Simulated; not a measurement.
Calculated with an electronic-structure code (gas phase, PBE0-D4/def2-TZVP geometries, no zero-point term in ΔE). CCSD(T)/CBS is the MP2 limit (def2-TZVPP, def2-QZVPP) plus CCSD(T) − MP2 in def2-TZVPP, frozen cores. Functionals use def2-TZVPP. B3LYP here is the variant with VWN-RPA as its local correlation; programs differ in this. One conformer a species, not always the lowest.

Reaction (redistribution): `CBC1[SiH2][SiH2]1` + `CN([SiH3])[SiH3]` → `CBN([SiH3])[SiH3]` + `CC1[SiH2][SiH2]1`

```tsv
level	ΔE (kcal/mol)	difference from CCSD(T)/CBS
PBE0-D4	-21.4	0.5
B3LYP-D4	-22.2	-0.3
ωB97X-V	-21.3	0.6
ωB97M-V	-21.5	0.4
PBE0	-21.3	0.6
MP2/def2-TZVPP	-21.8	0.1
CCSD/def2-TZVPP	-22.0	-0.1
CCSD(T)/def2-TZVPP	-22.0	-0.1
MP2/CBS(def2)	-21.7	0.2
CCSD/CBS(def2)	-21.9	0.0
CCSD(T)/CBS	-21.9	0
```

Largest T1 diagnostic among the species: 0.013.

CCSD(T)/CBS has its own doubt, a few kJ/mol and more with outer-core shells, so smaller differences from it don't rank the levels.

Wall-clock times of runs on species here: PBE0-D4/def2-TZVP vibrational analysis (3 runs), 2.6 to 3.6 min each. They ran on 2 to 4 threads of various AMD EPYC, Arm Neoverse and Intel Xeon processors, plus one NVIDIA H100 GPU for one of the runs. Shared hosts and GPUs; development build.
